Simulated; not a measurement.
Species: Lr97+. Configuration: [He] 2s2 2p2. All-electron calculation, scalar-relativistic Kohn-Sham, PBE, spin-unpolarised, spherical densities, point nucleus. Program: a radial shooting solver on a logarithmic mesh with Libxc functionals.

Normalised radial functions P(r) = r R(r), r in bohr:

r	1s	2s	2p
0.001351	4.9128	1.9850	0.1013
0.001624	5.3932	2.1568	0.1345
0.001952	5.8872	2.3237	0.1784
0.002346	6.3830	2.4774	0.2363
0.00282	6.8644	2.6066	0.3121
0.003389	7.3102	2.6966	0.4111
0.004074	7.6940	2.7293	0.5394
0.004897	7.9843	2.6827	0.7040
0.005886	8.1459	2.5322	0.9129
0.007075	8.1430	2.2516	1.1741
0.008505	7.9428	1.8168	1.4944
0.01022	7.5226	1.2102	1.8776
0.01229	6.8768	0.4275	2.3216
0.01477	6.0245	-0.5135	2.8148
0.01775	5.0149	-1.5644	3.3317
0.02134	3.9260	-2.6408	3.8296
0.02565	2.8550	-3.6229	4.2481
0.03083	1.9002	-4.3694	4.5138
0.03706	1.1369	-4.7457	4.5525
0.04455	0.5986	-4.6659	4.3117
0.05355	0.2702	-4.1347	3.7856
0.06437	0.1014	-3.2673	3.0339
0.07737	0.0305	-2.2658	2.1789
0.093	0.0070	-1.3499	1.3715
0.1118	0.0012	-0.6725	0.7365
0.1344	0.0001	-0.2709	0.3266
0.1615	0.0000	-0.0847	0.1151

1s: eigenvalue -167806 eV, 0 radial nodes, <r> = 0.0113 bohr, 90 % of the charge inside 0.0213 bohr. 2s: eigenvalue -42227 eV, 1 radial node at r = 0.0134 bohr, <r> = 0.0466 bohr, 90 % of the charge inside 0.0731 bohr. 2p: eigenvalue -35906 eV, 0 radial nodes, <r> = 0.0447 bohr, 90 % of the charge inside 0.0730 bohr.

Time and hardware: the run behind this took 0.04 s of wall time on one thread (processor not recorded).
